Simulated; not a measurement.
Input file:

```yaml
crystal:
  periodic: [false, false, false]
  atoms:
    - { symbol: Al, position_ang: [-0.075299, 0.117015, -0.06385] }
    - { symbol: H, position_ang: [-0.270364, 0.95137, 1.63754] }
    - { symbol: C, position_ang: [1.703775, 0.053424, -0.870072] }
    - { symbol: H, position_ang: [1.904057, -1.014672, -1.077613] }
    - { symbol: H, position_ang: [1.64304, 0.535981, -1.861638] }
    - { symbol: C, position_ang: [2.824182, 0.6665, -0.033091] }
    - { symbol: H, position_ang: [3.81111, 0.554864, -0.511761] }
    - { symbol: H, position_ang: [2.667337, 1.744747, 0.13321] }
    - { symbol: H, position_ang: [2.892913, 0.199562, 0.962698] }
    - { symbol: O, position_ang: [-1.355596, -0.809544, -0.703495] }
    - { symbol: H, position_ang: [-2.267701, -0.817811, -0.412033] }
    - { symbol: F, position_ang: [0.050944, -0.079737, 1.860505] }
magnetization:
  spin_polarized: true
  initial_magnetization: 1
basis:
  gaussian: { orbitals: def2-SVP }
hamiltonian:
  xc: pbe0
  dispersion: d4
md:
  timestep: 0.5
  n_steps: 200
  ensemble: nve
  temperature: 300.0
  initial_velocities: maxwell_boltzmann
  seed: 10689
```

Launched with:

```bash
$ dft run input.yaml --threads 4 --pin off --max-ram 5120MiB --backend cpu --events-out ev --progress --plain --runs-dir out
```

Hardware: 4 threads of Arm Neoverse V2, on a shared host.

Roughly how long does this run take, and how much memory?

6 min, with a peak of 0.32 GiB, for 201 ionic steps.
